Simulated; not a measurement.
Reactions of Ge₄H₁₄Si₂ (`[GeH3][SiH2][GeH2][SiH2][GeH2][GeH3]`).

Isolated molecules relaxed with PBE0-D4/def2-TZVP; ΔE leaves out vibrations. CCSD(T)/CBS is the MP2 limit (def2-TZVPP, def2-QZVPP) plus CCSD(T) − MP2 in def2-TZVPP, frozen cores. This one scheme is used for every species. Functionals use def2-TZVPP. For Ge outer-core shells are correlated without core-valence functions, which leaves a few kJ/mol of doubt a bond. Scalar relativity is left out up to krypton. One conformer a species, not always the lowest.

| reaction | ωB97X-V (kcal/mol) | r2SCAN-D4 (kcal/mol) | CCSD/CBS(def2) (kcal/mol) | CCSD(T)/CBS(def2) (kcal/mol) |
| --- | --- | --- | --- | --- |
| `[GeH3][SiH2][GeH2][SiH2][GeH2][GeH3]` + `C=C(F)F` → `FC(F)=[CH][GeH3]` + `[SiH3][GeH2][SiH2][GeH2][GeH3]` | 7.4 | 8.6 | 7.8 | 8.1 |
| `[GeH3][SiH2][GeH2][SiH2][GeH2][GeH3]` + `[SiH3][GeH2][SiH3]` → `[SiH3][GeH2][SiH2][SiH2][GeH3]` + `[GeH3][SiH2][GeH2][GeH3]` | 3.5 | 3.2 | 4.1 | 4.2 |
| `[GeH3][SiH2][GeH2][SiH2][GeH2][GeH3]` + `[F][AlH2]` → `[F][AlH][GeH3]` + `[SiH3][GeH2][SiH2][GeH2][GeH3]` | -0.6 | -1.1 | -1.0 | -0.4 |
| `[GeH3][SiH2][GeH2][SiH2][GeH2][GeH3]` + CH₃OH → `CO[SiH2][GeH3]` + `[GeH3][SiH2][GeH2][GeH3]` | -12.1 | -11.4 | -11.9 | -10.7 |
| `[GeH3][SiH2][GeH2][SiH2][GeH2][GeH3]` + `CCN[SiH2]Cl` → `CC[N]([GeH3])[SiH2]Cl` + `[GeH3][SiH2][GeH2][SiH2][GeH3]` | 7.4 | 9.0 | 7.6 | 7.5 |

Largest T1 diagnostic: 0.013, for `[F][AlH][GeH3]`.

Wall-clock times of runs on species here (4 to 20 atoms): PBE0-D4/def2-TZVPP single point (14 runs), 0.3 to 6.5 s each on 2 to 6 threads, plus one NVIDIA H100 GPU for 6 of the runs; PBE0-D4/def2-TZVP vibrational analysis (9 runs), 3 s to 5.2 min each on 2 to 4 threads, plus one NVIDIA H100 GPU for 2 of the runs. They ran on various AMD EPYC, Arm Neoverse and Intel Xeon processors (where recorded). Some hosts and some GPUs were shared, and the program was a development build.
